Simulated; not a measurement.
Input:

Input:
```yaml
crystal:
  periodic: [false, false, false]
  atoms:
    - {symbol: C, position_ang: [-2.87281460, -0.24967116, -0.46249685]}
    - {symbol: C, position_ang: [-1.48500072, -0.61089969, -0.84405260]}
    - {symbol: C, position_ang: [-0.41870022, 0.02991169, 0.04525011]}
    - {symbol: C, position_ang: [0.99501821, -0.33655595, -0.37866661]}
    - {symbol: C, position_ang: [2.08591135, 0.27881194, 0.45366965]}
    - {symbol: O, position_ang: [1.90952326, 1.01766748, 1.38730128]}
    - {symbol: H, position_ang: [-3.71605902, -0.81602310, -0.83280657]}
    - {symbol: H, position_ang: [-3.07494619, 0.64977762, 0.10355227]}
    - {symbol: H, position_ang: [-1.36898425, -1.70223831, -0.83793322]}
    - {symbol: H, position_ang: [-1.29563464, -0.31794160, -1.89100364]}
    - {symbol: H, position_ang: [-0.57498051, -0.27029333, 1.08349122]}
    - {symbol: H, position_ang: [-0.52997570, 1.11671049, 0.02796772]}
    - {symbol: H, position_ang: [1.15187898, -1.42328269, -0.35768559]}
    - {symbol: H, position_ang: [1.18893357, -0.04936920, -1.42091984]}
    - {symbol: H, position_ang: [3.11709739, 0.00173924, 0.14470502]}
basis:
  gaussian:
    orbitals: STO-3G
magnetization: {spin_polarized: true, initial_magnetization: 1}
correlation: {method: ccsd_t, electrons: outside_noble_gas}
```

Task: Predict the final energy.

Result: -266.42679 Eh (CCSD(T)/STO-3G). The basis has 39 functions. The molecule is the 5-oxopentyl radical, a doublet. The reference is a nearly spin-pure UHF solution (-266.0387 Eh, ⟨S²⟩ = 0.766) that is a saddle point with respect to orbital rotations; the stable UHF solution lies slightly lower (-266.0414 Eh) but is spin-contaminated (⟨S²⟩ = 0.986).

It need not be the lowest isomer of its formula.
